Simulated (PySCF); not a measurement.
Consider `CCSCC(C)=O` (C5H10OS). Non-hydrogen atoms are numbered in `[CH3:1][CH2:2][S:3][CH2:4][C:5]([CH3:6])=[O:7]`.

Level of theory: ωB97X-D3(BJ)/ma-def2-TZVP single points in PySCF, grid level 2; every species was optimised with PBE0-D3(BJ)/ma-def2-SVP. The prefix ma- adds one diffuse s and one diffuse p function on all atoms but H. ωB97X-D3(BJ) is ωB97X-V with D3(BJ) in place of VV10. Thermal corrections: GFN2-xTB frequencies, unscaled, ideal gas at 298.15 K and 1 bar, quasi-RRHO entropy. These were taken at the GFN2-xTB minima.

(1) What are the vertical and the adiabatic ionisation energy for forming the radical cation?

(2) Where does the unpaired spin of the relaxed radical cation sit?

(3) What oxidation potential follows in dichloromethane (IEF-PCM), given that Fc+/Fc comes at 4.70 V absolute with this functional and basis?

(4) How far is −ε(HOMO) from the vertical value by ΔSCF?

## Answers

(1) 8.81 eV vertical and 8.51 eV adiabatic, the latter with zero-point energy.

(2) S3 (sulfide sulfur) 0.77, O7 (carbonyl oxygen) 0.09 (intrinsic atomic orbital populations).

(3) In the gas phase ΔG of oxidation is 8.491 eV, and solvation is -23.3 kJ/mol for the parent and -211.8 kJ/mol for the product, so the absolute potential is 6.54 V, or 1.84 V against Fc+/Fc. Fc+/Fc in dichloromethane, 4.70 V, is ωB97X-D3(BJ)/ma-def2-TZVP on PBE0-D3(BJ)/def2-SVP structures with GFN2-xTB thermal terms. Benchmark calculations put it near 5.0 V in acetonitrile and DMSO, so it is about 0.3 V low, and the value against it can read up to that much too high. The solvent is electrostatics only, on gas-phase structures; the absolute scale refers to an electron at rest in vacuum.

(4) −ε(HOMO) = 8.99 eV, which is 0.19 eV above the ΔSCF value.

Differences come from unrounded values, so a last digit can differ from that of the printed terms.

Timing: the PySCF run behind this (17 atoms in its input) took 18 min of wall time on one thread of Arm Neoverse V2, with a peak memory of 1.7 GiB. The host was shared with other jobs.
